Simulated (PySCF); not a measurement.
Molecule: `C#CBP`, C₂H₄BP.

Molfile (atoms numbered from 1):
```
C2H4BP
     RDKit          3D

  8  7  0  0  0  0  0  0  0  0999 V2000
    2.1435   -0.4314   -0.1899 C   0  0  0  0  0  0  0  0  0  0  0  0
    1.0224    0.0487   -0.1438 C   0  0  0  0  0  0  0  0  0  0  0  0
   -0.3719    0.6246   -0.0670 B   0  0  0  0  0  0  0  0  0  0  0  0
   -1.8875   -0.4365   -0.3986 P   0  0  0  0  0  0  0  0  0  0  0  0
    3.1344   -0.8476   -0.2316 H   0  0  0  0  0  0  0  0  0  0  0  0
   -0.5362    1.8135    0.0677 H   0  0  0  0  0  0  0  0  0  0  0  0
   -1.5741   -1.6635    0.2430 H   0  0  0  0  0  0  0  0  0  0  0  0
   -2.8229    0.0898    0.5307 H   0  0  0  0  0  0  0  0  0  0  0  0
  1  2  3  0
  2  3  1  0
  3  4  1  0
  1  5  1  0
  3  6  1  0
  4  7  1  0
  4  8  1  0
M  END
```

Geometry PBE0-D3(BJ)/def2-SVP throughout; GIAO in PySCF 2.14.0 with density-fitted response routines, gas phase, one conformer, non-relativistic; equivalent atoms averaged; basis pcSseg-2.

For orientation, mPW1PW91 gives these shifts δ (against TMS, BF3·OEt2, H3PO4 at the same level): C1 145.8, C2 96.8, B3 76.6, P4 -149.2, H6 7.62, H5 5.58, H7/H8 3.67 ppm.

A run gave: C1 151.6, C2 75.5, B3 76.1, P4 -147.9, H6 7.16, H5 6.14, H7/H8 3.24 ppm (shifts δ (against TMS, BF3·OEt2, H3PO4 at the same level)).

Problem. Which functional was used in that run?
A. B3LYP
B. BP86
C. BLYP
D. HF

Solution. D. C2 tells them apart best: HF gives 75.5, BP86 gives 103.4, BLYP gives 102.5, B3LYP gives 97.3 ppm.

Wall time of the runs with 8 atoms in the input: mPW1PW91/pcSseg-2 NMR shielding, 12 s; HF/pcSseg-2 NMR shielding, 14 s; B3LYP/pcSseg-2 NMR shielding, 24 s; BP86/pcSseg-2 NMR shielding, 31 s; BLYP/pcSseg-2 NMR shielding, 32 s. They ran on one thread of Arm Neoverse N1 (where recorded). The times give a sense of scale, and aren't a controlled comparison. Some hosts were shared, so the times are rough.
